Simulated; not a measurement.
Reactions of CH3BClFOSi, SMILES `FB1OC1[SiH2]Cl`.

Calculated with an electronic-structure code (gas phase, PBE0-D4/def2-TZVP geometries, no zero-point term in ΔE). CCSD(T)/CBS adds triple-zeta CCSD(T) − MP2 to the extrapolated MP2 energy (def2 sets, frozen cores). This one scheme is used for every species. DFT in def2-TZVPP. One conformer a species, not always the lowest.

| reaction | PBE-D4 (kJ/mol) | CCSD(T)/CBS(def2) (kJ/mol) |
| --- | --- | --- |
| `FB1OC1[SiH2]Cl` + `F[SiH](F)S` → `F[SiH](F)S[SiH2]Cl` + `FB1CO1` | -66 | -65 |
| `FB1OC1[SiH2]Cl` + `O[SiH2]F` → `F[SiH2]O[SiH2]Cl` + `FB1CO1` | -103 | -119 |
| `FB1OC1[SiH2]Cl` + `N[Si](F)(F)Cl` → `F[Si](F)(Cl)N[SiH2]Cl` + `FB1CO1` | -58 | -67 |
| `FB1OC1[SiH2]Cl` + `F[Si](S)(Cl)Cl` → `F[Si](Cl)(Cl)S[SiH2]Cl` + `FB1CO1` | -67 | -66 |
| `FB1OC1[SiH2]Cl` + `BN` → `NB[SiH2]Cl` + `FB1CO1` | 8 | 15 |

Largest T1 diagnostic: 0.014, for `FB1CO1`.

Wall-clock times of runs on species here: PBE0-D4/def2-TZVP vibrational analysis (8 runs), 9 s to 3.3 min each. They ran on 2 to 4 threads of various Arm Neoverse and Intel Xeon processors (where recorded), plus one NVIDIA H100 GPU for one of the runs. Some shared hosts and GPUs; development build.
